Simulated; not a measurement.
Level of theory: frozen-core CCSD(T)/aug-cc-pVTZ // PBE0-D3(BJ)/def2-TZVPD.

Input:
```yaml
crystal:
  periodic: [false, false, false]
  atoms:
    - { symbol: B, position_ang: [0.93018, -0.442995, -0.000141] }
    - { symbol: C, position_ang: [-0.533352, -0.045611, 0.054545] }
    - { symbol: O, position_ang: [-1.020819, 1.102516, -0.114126] }
    - { symbol: H, position_ang: [1.898646, 0.247643, -0.211565] }
    - { symbol: H, position_ang: [-1.274656, -0.861554, 0.271288] }
basis:
  gaussian: { orbitals: aug-cc-pVTZ }
correlation:
  method: ccsd_t
total_charge: -1
magnetization:
  spin_polarized: true
  initial_magnetization: 2
```

Output:

```
WARN dft: RAYON_NUM_THREADS=2 ignored (pool sized by the plan → 2); use --threads N
Functional definition: HF
1079 factors; integrals over basis functions are off by at most 1.0e-3 eV
mean field evaluation 1: about -3767.4674 eV, gradient 1.6e1 eV
mean field evaluation 2: about -3767.4681 eV, gradient 1.6e1 eV
mean field evaluation 4: about -3769.8635 eV, gradient 3.4e0 eV
mean field evaluation 8: about -3770.1417 eV, gradient 2.9e-1 eV
mean field evaluation 16: about -3767.4631 eV, gradient 1.6e1 eV
mean field evaluation 32: about -3770.1455 eV, gradient 2.5e-1 eV
mean field evaluation 64: about -3767.8901 eV, gradient 3.3e-1 eV
mean field evaluation 96: about -3767.7254 eV, gradient 9.5e-3 eV
mean field -3770.14666696 eV, -138.5503345138 hartree, gradient 2.4e-6 eV, S^2 2.065269; 4 other end points of the search recorded, 0 dependent functions left out
determinant -3770.14666696 eV, -138.5503345138 hartree, with singles and doubles -3783.93750889 eV, -139.0571386069 hartree
determinant -3768.29880927 eV, -138.4824269961 hartree, with singles and doubles -3781.56950028 eV, -138.9701158953 hartree
determinant -3767.92315868 eV, -138.4686220915 hartree, with singles and doubles -3781.13803406 eV, -138.9542598044 hartree
3 core orbitals not correlated
reference -3770.14666696 eV, -138.5503345138 hartree; 9, 7 occupied and 172, 174 virtual orbitals, 1079 factors
second order -13.10193892 eV of doubles, -0.00000000 eV of singles
cycle   1  -13.62373282 eV  change   -9.4e-1 eV  update   3.0e-2
cycle   2  -13.66245725 eV  change   -3.9e-2 eV  update   8.7e-3
cycle   3  -13.66443491 eV  change   -2.0e-3 eV  update   6.2e-3
cycle   4  -13.66591762 eV  change   -1.5e-3 eV  update   2.5e-3
cycle   5  -13.66748745 eV  change   -1.6e-3 eV  update   1.3e-3
cycle   6  -13.66811579 eV  change   -6.3e-4 eV  update   5.9e-4
cycle   7  -13.66825786 eV  change   -1.4e-4 eV  update   3.1e-4
cycle   8  -13.66837098 eV  change   -1.1e-4 eV  update   1.7e-4
cycle   9  -13.66841414 eV  change   -4.3e-5 eV  update   9.2e-5
cycle  10  -13.66839977 eV  change    1.4e-5 eV  update   4.6e-5
cycle  11  -13.66838171 eV  change    1.8e-5 eV  update   2.1e-5
cycle  12  -13.66838773 eV  change   -6.0e-6 eV  update   9.7e-6
perturbative correction -0.63213441 eV, -0.0232305110 hartree
Total energy: -3784.44718910 eV, -139.0758690090 hartree
```
